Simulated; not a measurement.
## Molecular dynamics of Cl$_{3}$HSn

Input file:

```yaml
crystal:
  periodic: [false, false, false]
  atoms:
    - { symbol: Sn, position_ang: [-0.070036, -0.078475, 0.060275] }
    - { symbol: Cl, position_ang: [0.03853, -0.006582, 2.270131] }
    - { symbol: Cl, position_ang: [2.023314, 0.320114, -0.839044] }
    - { symbol: Cl, position_ang: [-0.73075, 1.843288, -0.856269] }
    - { symbol: H, position_ang: [-0.837752, -1.436232, -0.5993] }
basis:
  gaussian: { orbitals: def2-SVP }
hamiltonian:
  xc: pbe0
  dispersion: d4
md:
  timestep: 0.5
  n_steps: 150
  ensemble: nvt_langevin
  temperature: 500.0
  initial_velocities: maxwell_boltzmann
  seed: 915830
  friction: 1.0
```

Launched with:

```bash
$ dft run input.yaml --threads 1 --pin off --max-ram 2048MiB --backend cpu --events-out ev --progress --plain --runs-dir out
```

It goes on from the last frame of an earlier run, with new velocities.

Output, in part (step lines, the closing report, with atoms numbered from 0):

```
md step     0: t =     0.00 fs  T =   400.0 K  F+E_penalty+E_count = -43394.69876862 eV  E_kin = 0.258520 eV  (23 SCF iters)
[... lines left out ...]
Total energy: -43394.88635612 eV, -1594.7326594771 hartree
Atom 0 at    -0.083509    -0.112964     0.044791 Å, force     0.347091    -0.175270    -1.331851 eV/Å
Atom 1 at    -0.024569     0.003388     2.318399 Å, force    -0.114518    -0.027422     0.769630 eV/Å
Atom 2 at     2.046346     0.328978    -0.776379 Å, force     0.599273    -0.497474     0.115831 eV/Å
Atom 3 at    -0.758275     1.911899    -0.870358 Å, force    -0.850459     0.154892     0.101942 eV/Å
Atom 4 at    -0.693289    -1.597435    -0.631169 Å, force     0.018614     0.545273     0.344448 eV/Å
Dipole moment:    -0.367967    -0.517545     0.013419 e Å
```

The steps, from the saved trajectory:

| time (fs) | T (K) | potential energy less start (eV) |
| --- | --- | --- |
| 0 | 400 | 0.000 |
| 2.5 | 439 | -0.010 |
| 5 | 683 | -0.041 |
| 7.5 | 448 | -0.027 |
| 10 | 394 | 0.009 |
| 12.5 | 375 | -0.017 |
| 15 | 999 | -0.075 |
| 17.5 | 466 | -0.110 |
| 20 | 892 | -0.150 |
| 22.5 | 448 | -0.162 |
| 25 | 415 | -0.108 |
| 27.5 | 414 | -0.130 |
| 30 | 210 | -0.132 |
| 32.5 | 263 | -0.164 |
| 35 | 192 | -0.109 |
| 37.5 | 711 | -0.112 |
| 40 | 688 | -0.133 |
| 42.5 | 703 | -0.138 |
| 45 | 551 | -0.141 |
| 47.5 | 377 | -0.128 |
| 50 | 182 | -0.117 |
| 52.5 | 626 | -0.107 |
| 55 | 478 | -0.103 |
| 57.5 | 449 | -0.107 |
| 60 | 241 | -0.113 |
| 62.5 | 651 | -0.114 |
| 65 | 778 | -0.149 |
| 67.5 | 722 | -0.150 |
| 70 | 602 | -0.197 |
| 72.5 | 359 | -0.196 |
| 75 | 746 | -0.188 |

All steps were run. A run of 0.075 ps of so small a system gives no equilibrium averages. The friction is so strong that the motion is overdamped, so the time scale means little.

The same pairs are bonded in the first frame and the last. Pairs count as bonded within 1.25 times the sum of covalent radii (0.12 Å more for H–H).

Last frame:

```xyz
5
Properties=species:S:1:pos:R:3
Sn -0.084 -0.113 0.045
Cl -0.025 0.003 2.318
Cl 2.046 0.329 -0.776
Cl -0.758 1.912 -0.870
H -0.693 -1.597 -0.631
```

Time of the run: 10 min on 1 thread of Arm Neoverse V1 (shared host), peak memory 0.19 GiB.
